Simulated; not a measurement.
The nuclear charge of neutral uranium is varied continuously with 92 electrons held in [Rn] 5f3 6d1 7s2. All-electron calculation, scalar-relativistic Kohn-Sham, BLYP, spin-unpolarised, spherical densities, point nucleus. Program: a radial shooting solver on a logarithmic mesh with Libxc functionals. By the Hellmann-Feynman theorem dE/dZ = E(electron-nucleus)/Z, the electronic potential at the nucleus. The scalar-relativistic energy here is not variational (the density holds large components alone), so the two differ by a part that grows with Z.

Z	E (hartree)	E(electron-nucleus)/Z (hartree)	HOMO	e(HOMO) (eV)	<r> HOMO (bohr)
91.75	-27785.6472	-766.799	6d	-0.697	3.613
92	-27980.3287	-770.353	6d	-2.163	3.308
92.25	-28175.9295	-773.912	6d	-3.826	3.096
92.5	-28372.4513	-777.479	6d	-5.648	2.934
92.75	-28569.8965	-781.053	6d	-7.608	2.803
93	-28768.2676	-784.638	6d	-9.693	2.693

The central difference of E at Z = 92 is -780.565 hartree, to compare with the third column; the second derivative is -14.7 hartree.

Cost: 6 timed runs behind this took 0.2 to 0.34 s of wall time each (median 0.21 s), on one thread (processor not recorded).
